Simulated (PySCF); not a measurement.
Isomers of C9H10O2, one GFN2-xTB conformer each. Single-point energies are computed at PBE0/pcSseg-1 (PySCF, gas phase, no added dispersion term), electronic only.

Problem. Rank them by PBE0/pcSseg-1 energy, lowest first (kcal/mol).
A. `[CH3:1][CH2:2][c:3]1[cH:4][cH:5][cH:6][c:7]([CH:8]=[O:9])[c:10]1[OH:11]` with C1–C2–C3–C4 94°, C6–C7–C8–O9 180°, C7–C10–O11–H 0°
B. `[CH3:1][O:2][C:3](=[O:4])[c:5]1[cH:6][cH:7][cH:8][c:9]([CH3:10])[cH:11]1` with C1–O2–C3–O4 0°, O2–C3–C5–C6 0° (methyl 3-methylbenzoate)
C. `[CH3:1][O:2][c:3]1[cH:4][cH:5][c:6]([C:7]([CH3:8])=[O:9])[cH:10][cH:11]1` with C1–O2–C3–C4 180°, C5–C6–C7–C8 0°
D. `[CH3:1][O:2][C:3](=[O:4])[c:5]1[cH:6][cH:7][c:8]([CH3:9])[cH:10][cH:11]1` with C1–O2–C3–O4 0°, O2–C3–C5–C6 180°
E. `[O:1]=[C:2]1[CH2:3][CH2:4][C@@H:5]([c:6]2[cH:7][cH:8][cH:9][o:10]2)[CH2:11]1` with C4–C5–C6–C7 85°, O1–C2–C3–C4 -172°, C2–C3–C4–C5 -29°, C3–C4–C5–C6 -82°, C4–C5–C11–C2 -32°
F. `[CH2:1]=[CH:2][CH2:3][O:4][c:5]1[cH:6][cH:7][c:8]([OH:9])[cH:10][cH:11]1` with C1–C2–C3–O4 -148°, C2–C3–O4–C5 70°, C3–O4–C5–C6 0°, C7–C8–O9–H 1°
G. `[CH3:1][CH2:2][O:3][C:4](=[O:5])[c:6]1[cH:7][cH:8][cH:9][cH:10][cH:11]1` with C1–C2–O3–C4 82°, C2–O3–C4–O5 2°, O3–C4–C6–C7 176°
H. `[O:1]=[CH:2][O:3][CH2:4][C@@H:5]1[CH2:6][C:7]12[CH:8]=[CH:9][CH:10]=[CH:11]2` with O1–C2–O3–C4 1°, C2–O3–C4–C5 90°, O3–C4–C5–C6 -91°
I. `[CH2:1]=[CH:2][C@@H:3]1[CH:4]=[CH:5][CH:6]=[C:7]1[O:8][C:9]([CH3:10])=[O:11]` with C1–C2–C3–C4 -129°, C6–C7–O8–C9 151°, C7–O8–C9–C10 177°
J. `[CH2:1]=[CH:2][C:3]1=[CH:4][C:5]([C:6](=[O:7])[O:8][CH3:9])=[CH:10][CH2:11]1` with C1–C2–C3–C4 180°, C4–C5–C6–O7 180°, C5–C6–O8–C9 180°
K. `[O:1]=[CH:2][c:3]1[cH:4][cH:5][c:6]([CH:7]2[CH2:8][CH2:9][CH2:10]2)[o:11]1` with O1–C2–C3–C4 0°, C5–C6–C7–C8 129°, C6–C7–C8–C9 133°, C7–C8–C9–C10 -13°, C8–C9–C10–C7 13°, C6–C7–C10–C9 -133°

Solution. D (0.0), G (0.0), B (0.4), A (4.0), C (17.8), E (24.7), J (37.1), F (41.5), K (43.9), I (47.1), H (50.4).

As drawn, the lowest has an aromatic ring, which the highest lacks; the highest has a three-membered ring, a C=C bond outside aromatic rings and a quaternary carbon, which the lowest lacks. Neighbours under 2.5 kcal/mol apart (COC(=O)c1ccc(C)cc1 and CCOC(=O)c1ccccc1; CCOC(=O)c1ccccc1 and COC(=O)c1cccc(C)c1; C=CCOc1ccc(O)cc1 and O=Cc1ccc(C2CCC2)o1) can change places with a better method, another conformer or zero-point energy. GFN2-xTB itself gives, in the same order: 0.0, 2.3, 0.2, 8.7, 14.1, 3.1, 32.8, 29.9, 23.2, 36.0, 38.0. Both levels put the same isomer lowest; measured from each level's own lowest isomer, the values differ by up to 21.6 kcal/mol (O=C1CC[C@@H](c2ccco2)C1: 3.1 against 24.7).

Problem. Which frontier levels, dipoles and rotational constants go with these structures?

Solution. 
```tsv
SMILES	HOMO (eV, PBE0/pcSseg-1)	LUMO (eV)	dipole (D)	A, B, C (MHz)
COC(=O)c1ccc(C)cc1	-7.29	-1.23	2.27	3445, 584.5, 502.8
CCOC(=O)c1ccccc1	-7.60	-1.34	1.89	2973, 616.7, 539.1
COC(=O)c1cccc(C)c1	-7.27	-1.29	1.72	2613, 660.3, 530.6
CCc1cccc(C=O)c1O	-6.79	-1.97	2.78	1689, 958.5, 646.3
COc1ccc(C(C)=O)cc1	-6.79	-1.35	3.32	3367, 574.6, 493.9
O=C1CC[C@@H](c2ccco2)C1	-6.56	-0.64	2.51	2434, 767.4, 687.0
C=CC1=CC(C(=O)OC)=CC1	-6.21	-1.70	1.53	3133, 549.0, 469.9
C=CCOc1ccc(O)cc1	-5.91	-0.35	2.56	2619, 603.8, 511.9
O=Cc1ccc(C2CCC2)o1	-6.84	-1.69	4.56	2821, 603.3, 538.9
C=C[C@@H]1C=CC=C1OC(C)=O	-6.22	-0.87	1.64	1743, 931.4, 685.7
O=COC[C@@H]1CC12C=CC=C2	-6.36	-0.77	1.65	3174, 579.9, 570.1
```

Timing: 11 timed runs behind this (PBE0/pcSseg-1 NMR shielding; inputs of 21 atoms) took 36 to 89 s of wall time each (median 53 s), on one thread of Arm Neoverse V1 (where recorded). Some hosts were shared with other jobs.
